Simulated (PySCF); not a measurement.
**Effect of structural changes**

Computed, not measured: PySCF 2.14.0, TDA wB97X-D/def2-TZVPD excited states, vertical, gas phase. Geometry: PBE0-D3(BJ)/def2-TZVP.

Each molecule in one low-energy conformer.

(1) How does the vertical S1–T1 gap change along this series?
- C=CCCC (H on C replaced by nPr)
- C=CB(F)F (H on C replaced by BF2)
- C=CCF (H on C replaced by CH2F)
- C=CCOC (H on C replaced by CH2OCH3)
- C=COC=O (H on C replaced by OCHO)

Answers

(1) 
| molecule | S1 (eV) | S1 from | f(S1) | T1 (eV) | T1 from | S1 − T1 (eV) | S0–T1 spin-orbit coupling (cm⁻¹) | S1–T1 spin-orbit coupling (cm⁻¹) |
| --- | --- | --- | --- | --- | --- | --- | --- | --- |
| C=CCCC | 7.10 | HOMO→LUMO / HOMO→LUMO+2 | 0.053 | 4.57 | HOMO→LUMO+1 | 2.53 | 0.02 | 3.85 |
| C=CB(F)F | 6.78 | HOMO−1→LUMO | 0.001 | 4.10 | HOMO→LUMO | 2.67 | 0.03 | 5.17 |
| C=CCF | 7.18 | HOMO→LUMO | 0.032 | 4.61 | HOMO→LUMO+1 | 2.58 | 0.05 | 2.27 |
| C=CCOC | 6.61 | HOMO→LUMO | 0.004 | 4.57 | HOMO−1→LUMO | 2.03 | 0.70 | 7.37 |
| C=COC=O | 5.82 | HOMO−1→LUMO | 0.002 | 4.35 | HOMO→LUMO | 1.47 | 0.11 | 7.31 |

The vertical S1–T1 gap is lowest for C=COC=O and highest for C=CB(F)F.

Time and hardware: 5 timed runs behind this (inputs of 8 to 15 atoms) took 18 to 39 s of wall time each (median 22 s), on one thread of Arm Neoverse V1 or Intel Xeon 6975P-C. The hosts were shared with other jobs.
